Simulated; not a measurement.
Basis sets compared for methyldiphenylsulfonium nonaflate, `C[S+](c1ccccc1)c1ccccc1.O=S(=O)([O-])C(F)(F)C(F)(F)C(F)(F)C(F)(F)F`. Total charge 0; singlet. Geometry r2SCAN-D4/def2-SVP. The program on 2 threads of AMD EPYC 7R13 on a shared host and a share (18 GiB) of an NVIDIA H100 80GB HBM3; times are rough, and most runs start from earlier orbitals.

```xyz
44

C     0.304   -1.026    2.517
S    -0.254   -0.846    0.804
C     1.115   -1.501   -0.133
C     1.809   -2.672    0.201
C     2.900   -3.051   -0.583
C     3.292   -2.262   -1.672
C     2.600   -1.088   -1.982
C     1.505   -0.694   -1.209
C    -1.555   -2.090    0.723
C    -1.447   -3.323    0.076
C    -2.566   -4.162    0.042
C    -3.764   -3.768    0.644
C    -3.860   -2.519    1.270
C    -2.760   -1.661    1.302
H     0.494   -2.081    2.752
H    -0.503   -0.592    3.121
H     1.193   -0.387    2.590
H     1.509   -3.284    1.056
H     3.451   -3.963   -0.337
H     4.152   -2.563   -2.277
H     2.920   -0.462   -2.820
H     0.973    0.239   -1.410
H    -0.517   -3.626   -0.410
H    -2.496   -5.130   -0.464
H    -4.633   -4.431    0.614
H    -4.803   -2.199    1.722
H    -2.823   -0.662    1.751
O    -0.305    3.510    2.330
S    -0.430    2.248    1.603
O     0.849    1.559    1.250
O    -1.486    1.308    2.080
C    -1.092    2.736   -0.079
F    -1.033    1.662   -0.913
F    -2.385    3.085    0.050
C    -0.395    3.921   -0.789
F    -0.661    5.050   -0.118
F    -0.953    4.016   -2.027
C     1.137    3.822   -0.989
F     1.759    4.049    0.171
F     1.464    2.593   -1.454
C     1.690    4.839   -2.023
F     3.021    4.860   -1.928
F     1.364    4.483   -3.265
F     1.224    6.064   -1.784
```

Single mean-field runs in def2-SVP, def2-TZVP are fitted with def2-universal-jkfit.

Binding counts from free atoms (C triplet, S triplet, H doublet, O triplet, F doublet) in the same basis, without a counterpoise term.

```
           level  functions  energy (Eh)  HOMO (eV)  LUMO (eV)  binding per atom (eV)  wall time
 PBE-D4/def2-SVP        507   -2572.4346      -5.28      -2.76                   4.93      4.4 s
PBE0-D4/def2-SVP        507   -2572.5209      -7.00      -1.97                   4.76      4.7 s
```

(1) Estimate the rows for PBE-D4/def2-TZVP (with forces), PBE0-D4/def2-TZVP.

Answers

(1) 
| level | functions | energy (Eh) | HOMO (eV) | LUMO (eV) | binding per atom (eV) | wall time |
| --- | --- | --- | --- | --- | --- | --- |
| PBE-D4/def2-TZVP (with forces) | 1051 | -2574.8299 | -5.68 | -2.91 | 4.87 | 9 s |
| PBE0-D4/def2-TZVP | 1051 | -2574.9087 | -7.29 | -2.08 | 4.71 | 6 s |
